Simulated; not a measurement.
Computed with an electronic-structure code on PBE0-D4/def2-TZVP structures; ΔE is electronic, products minus reactants. CCSD(T)/CBS adds triple-zeta CCSD(T) − MP2 to the extrapolated MP2 energy (def2 sets, frozen cores). Functionals use def2-TZVPP. Scalar relativity is left out up to krypton. Each species was taken in one conformer, which may not be the lowest.

Consider the redistribution: `C[SiH2][O][ZnH]` + `BSC` → `C[S][ZnH]` + `BO[SiH2]C`.

| level | ΔE (kJ/mol) |
| --- | --- |
| LDA (SPW92) | -37.0 |
| B2PLYP | -41.7 |
| PBE-QIDH | -42.1 |
| r2SCAN0 | -44.1 |
| BHLYP | -51.6 |
| LC-ωPBE | -41.9 |
| HF/CBS(def2) | -59.9 |
| CCSD/CBS(def2) | -44.8 |

**Question.** What does CCSD(T)/CBS give? (Best estimate.)

**Answer.** Computed: -41.6 kJ/mol. The listed levels differ from it by 4.6, -0.1, -0.5, -2.5, -10.0, -0.3, -18.3, -3.2 kJ/mol.

Largest T1 diagnostic among the species: 0.015.

From r2SCAN to r2SCAN0 (25 % exact exchange), in def2-TZVPP and without D4, ΔE moves by −5.4 kJ/mol. At CCSD(T), def2-SVP lies +7.8 kJ/mol from the extrapolated value and def2-TZVPP +4.3 kJ/mol.

Wall times of runs on species here (7 to 11 atoms): LC-wPBE/def2-TZVPP single point (3 runs), 1.3 to 3.7 s each on 2 to 4 threads; CCSD(T)/def2-TZVPP single point (2 runs), 17 to 98 s each on 2 threads. They ran on various AMD EPYC and Arm Neoverse processors (where recorded). Some hosts were shared, so the times are rough. The program was a development build.
